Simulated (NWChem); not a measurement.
```csv
,SMILES,formula,geometry optimised at
A,[C-](->[Au][Cl])#[O+],CAuClO,PBE0/def2-SVP
B,[O+]#[C-]->[AuH],CHAuO,PBE0/def2-SVP
C,[O+]#[C-]->[Au][F],CAuFO,PBE0/def2-SVP
D,[O+]#[C-]->[Au][I],CAuIO,PBE0/def2-SVP
```

### Question
Rank by vertical ionisation energy (ΔSCF), lowest first, as NWChem gives it at CAM-B3LYP/def2-SVP; def2 core potentials past Kr.

### Answer
D (9.16 eV), B (10.04 eV), A (10.37 eV), C (11.55 eV)
